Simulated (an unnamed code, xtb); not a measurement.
# Relative energy of two structures of C2H3B2F

Structure I: `FBC1=CB1`, a singlet. Structure II: a singlet given by its coordinates. Both are isolated molecules in the gas phase, relaxed with B3LYP-D3(BJ)/def2-SVP; the shapes shown needn't be the lowest conformers.

I (Å):

```xyz
8

C     1.4159   -0.6800   -0.9778
C     0.6036    0.3444   -0.5843
B    -0.6407    1.1874   -0.8489
B     1.7745   -0.0425    0.2779
F    -0.5473    2.3297   -1.5185
H    -1.7256    0.8658   -0.4249
H     1.4562   -1.3654   -1.8266
H     2.4159    0.1346    1.2647
```

II (Å):

```xyz
8

C    -1.4789    1.7247   -1.0936
C    -1.6255    0.1584    0.8876
B    -2.3467    1.5166    0.1360
B    -0.9890    0.6248   -0.3776
F    -3.4159    2.1442    0.6270
H    -1.4276    2.4018   -1.9364
H    -2.2553   -0.7406    0.9033
H    -1.1642    0.3689    1.8612
```

Close contacts (Å): C1–B3 1.52, C1–B4 1.40, C2–B3 1.71, C2–B4 1.49, B3–B4 1.70, B3–F5 1.33, C1–H6 1.08, C2–H7 1.10, C2–H8 1.10.

Runs give these differences E(II) − E(I): GFN2-xTB +19.8 kcal/mol; HF/STO-3G +20.7 kcal/mol (at GFN2-xTB geometries); r2SCAN-D4/def2-SVP −6.8 kcal/mol (at GFN2-xTB geometries).

Problem. Which of the two would you expect CCSD(T)/def2-SVP + ΔMP2/def2-TZVPP electronic energies to favour?

Solution. Structure II; the calculation gives E(II) − E(I) = −3.5 kcal/mol.

The same difference at several levels:

| level | geometry | E(II) − E(I) (kcal/mol) | departure from the last row (kcal/mol) | job, with rough time for the two |
| --- | --- | --- | --- | --- |
| GFN2-xTB | GFN2-xTB | +19.8 | +23.2 | optimisation |
| HF/STO-3G | GFN2-xTB | +20.7 | +24.1 | single point, 0.64 s |
| r2SCAN-D4/def2-SVP | GFN2-xTB | −6.8 | −3.3 | single point, 7.2 s |
| B3LYP-D3(BJ)/def2-SVP | B3LYP-D3(BJ)/def2-SVP | −1.2 | +2.3 | optimisation, 51 s |
| HF/def2-SVP | B3LYP-D3(BJ)/def2-SVP | +9.9 | +13.4 | part of the CCSD(T) run |
| MP2/def2-SVP | B3LYP-D3(BJ)/def2-SVP | −3.0 | +0.5 | part of the CCSD(T) run |
| CCSD(T)/def2-SVP | B3LYP-D3(BJ)/def2-SVP | −2.1 | +1.4 | single point |
| CCSD(T)/def2-SVP + ΔMP2/def2-TZVPP | B3LYP-D3(BJ)/def2-SVP | −3.5 |  | single point, 40 s |

GFN2-xTB, HF/STO-3G, HF/def2-SVP put the two in the other order. The largest departure from CCSD(T)/def2-SVP + ΔMP2/def2-TZVPP is that of HF/STO-3G, 24.1 kcal/mol. The last row adds to CCSD(T) the change of the MP2 difference between the two basis sets, here −1.4 kcal/mol.

With harmonic frequencies from B3LYP-D3(BJ)/def2-SVP (ideal gas, rigid rotor, one conformer each, 298.15 K, 1 atm): on the last row, ΔE + ΔZPE = −1.4, ΔH = −1.8, ΔG = −0.6 kcal/mol.

The correlated steps freeze 5 core orbitals. Mirror images aren't counted in ΔG. Run with the unnamed code, xtb 6.7.1; the last row on 1 thread of AMD EPYC 7R43 64-Core Processor (Zen 3) on a shared host.

Wall-clock times with 8 atoms in the input: unnamed code (12 runs), 0.27 s to 2.8 min each. They ran on one thread of AMD EPYC 7R43 (Zen 3). Each time covers all that its run computed. The machines were shared with other jobs. The unnamed code was a development build.
